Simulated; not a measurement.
The gradient vanishes at this geometry of WHF5 (point group C4v).

```xyz
7

W      0.0000     0.0524     0.0000
F      0.0000    -0.0818     1.8328
F      0.0000    -0.0818    -1.8328
F      1.8328    -0.0818     0.0000
F      0.0000     1.9560     0.0000
F     -1.8328    -0.0818     0.0000
H      0.0000    -1.6809     0.0000
```
Charge 0, spin multiplicity 1.

Question: Is this stationary point a minimum or a saddle point for B3LYP (VWN5)/def2-TZVP with def2 ECPs, restricted? Give the evidence from the Hessian.

Answer: Saddle of order 2, 146i, 146i cm⁻¹. Vibrational wavenumbers (cm⁻¹): 146i, 146i, 111, 217, 217, 224, 313, 632, 680, 694, 694, 731 (the lowest ones). The lowest imaginary mode moves mainly H7, F5. Stepping along it and relaxing lowers the energy by 0.98 kcal/mol: the bonds are kept, in a shape that is six-coordinate with largest angles of 170° and 168°, trans F/F, F/F, F/H (that point against this one: sorted bond angles differing by up to 21°), and the point group is then Cs (first-order saddle, 123i cm⁻¹). Further pushes lead 0.73 kcal/mol lower still, to a minimum (same bonds, six-coordinate with largest angles of 167° and 167°, trans F/F, F/F, F/H; Cs). Spin–orbit coupling is left out, which matters for heavy atoms.
